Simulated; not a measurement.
Input (wB97X-V/def2-TZVP):

Input:
```yaml
crystal:
  periodic: [false, false, false]
  atoms:
    - {symbol: Ge, position_ang: [0.00000000, 0.00000000, 0.00000000]}
    - {symbol: O, position_ang: [0.00000000, 0.00000000, 1.62404751]}
    - {symbol: O, position_ang: [-0.00000000, -0.00000000, -1.62404751]}
basis:
  gaussian:
    orbitals: def2-TZVP
hamiltonian:
  xc: {name: wB97X-V}
relax: {f_tol: 0.003, max_steps: 100}
```

Output:

```
Functional definition: wB97X-V
integrals: 0.04 GiB planned
691 factors; their error is unknown
integrals: 0.08 GiB planned
142 factors; integrals over basis functions are off by at most 1.3e-5 eV
mean field: 0.42 GiB planned
mean field evaluation 1: about -60595.8396 eV, gradient 7.5e1 eV
mean field evaluation 2: about -60581.0046 eV, gradient 1.2e2 eV
mean field evaluation 4: about -60605.6153 eV, gradient 2.2e0 eV
mean field evaluation 8: about -60605.8056 eV, gradient 1.6e-2 eV
mean field evaluation 16: about -60605.8056 eV, gradient 2.1e-5 eV
mean field -60605.80556784 eV, -2227.2222745277 hartree, gradient 2.1e-5 eV, S^2 0.000000; 0 other end points of the search recorded, 0 dependent functions left out
the calculation of the forces begins
reference -60605.80556665 eV, -2227.2222744841 hartree; 24, 24 occupied and 86, 86 virtual orbitals, 691 factors
relax step   1: F+E_penalty+E_count = -60605.80556784 eV  Δ(F+E_penalty+E_count) = +0.000e0 eV  max|allowed force component| = 7.127e-1 eV/Å  Δτ_max = 0.0000 Å  (31 SCF iters, accepted)
these checks for a lower state are left out or cut short: starts, cluster_reference, orbital_swaps, neighbouring_geometries, increment
integrals: 0.04 GiB planned
691 factors; their error is unknown
integrals: 0.08 GiB planned
142 factors; integrals over basis functions are off by at most 1.2e-5 eV
mean field: 0.42 GiB planned
mean field -60605.81442782 eV, -2227.2226001258 hartree, gradient 1.5e-5 eV, S^2 0.000000; 0 other end points of the search recorded, 0 dependent functions left out
the calculation of the forces begins
reference -60605.81442663 eV, -2227.2226000821 hartree; 24, 24 occupied and 86, 86 virtual orbitals, 691 factors
relax step   2: F+E_penalty+E_count = -60605.81442782 eV  Δ(F+E_penalty+E_count) = -8.860e-3 eV  max|allowed force component| = 2.748e-1 eV/Å  Δτ_max = 0.0089 Å  (34 SCF iters, accepted)
these checks for a lower state are left out or cut short: starts, cluster_reference, orbital_swaps, neighbouring_geometries, increment
integrals: 0.04 GiB planned
691 factors; their error is unknown
integrals: 0.08 GiB planned
142 factors; integrals over basis functions are off by at most 1.2e-5 eV
mean field: 0.42 GiB planned
mean field evaluation 32: about -60605.8159 eV, gradient 1.6e-5 eV
mean field -60605.81591267 eV, -2227.2226546933 hartree, gradient 1.6e-5 eV, S^2 0.000000; 0 other end points of the search recorded, 0 dependent functions left out
the calculation of the forces begins
reference -60605.81591149 eV, -2227.2226546497 hartree; 24, 24 occupied and 86, 86 virtual orbitals, 691 factors
relax step   3: F+E_penalty+E_count = -60605.81591267 eV  Δ(F+E_penalty+E_count) = -1.485e-3 eV  max|allowed force component| = 7.559e-3 eV/Å  Δτ_max = 0.0055 Å  (35 SCF iters, accepted)
these checks for a lower state are left out or cut short: starts, cluster_reference, orbital_swaps, neighbouring_geometries, increment
integrals: 0.04 GiB planned
691 factors; their error is unknown
integrals: 0.08 GiB planned
142 factors; integrals over basis functions are off by at most 1.2e-5 eV
mean field: 0.42 GiB planned
mean field -60605.81591366 eV, -2227.2226547294 hartree, gradient 4.3e-5 eV, S^2 0.000000; 0 other end points of the search recorded, 0 dependent functions left out
the calculation of the forces begins
reference -60605.81591247 eV, -2227.2226546857 hartree; 24, 24 occupied and 86, 86 virtual orbitals, 691 factors
relax step   4: F+E_penalty+E_count = -60605.81591366 eV  Δ(F+E_penalty+E_count) = -9.815e-7 eV  max|allowed force component| = 2.490e-3 eV/Å  Δτ_max = 0.0002 Å  (23 SCF iters, accepted)
integrals: 0.04 GiB planned
691 factors; their error is unknown
integrals: 0.08 GiB planned
142 factors; integrals over basis functions are off by at most 1.2e-5 eV
mean field: 0.42 GiB planned
mean field -60605.81591366 eV, -2227.2226547294 hartree, gradient 4.3e-5 eV, S^2 0.000000; 1 other end points of the search recorded, 0 dependent functions left out
the calculation of the forces begins
reference -60605.81591247 eV, -2227.2226546857 hartree; 24, 24 occupied and 86, 86 virtual orbitals, 691 factors
Total energy: -60605.81591247 eV, -2227.2226546857 hartree
Atom 0 at     0.000000     0.000000     0.000000 Å, force     0.000000     0.000000     0.000000 eV/Å
Atom 1 at    -0.000000    -0.000000     1.609777 Å, force    -0.000000    -0.000000    -0.002490 eV/Å
Atom 2 at    -0.000000    -0.000000    -1.609777 Å, force     0.000000    -0.000000     0.002490 eV/Å
Dipole moment:    -0.000000     0.000000     0.000000 e Å
```
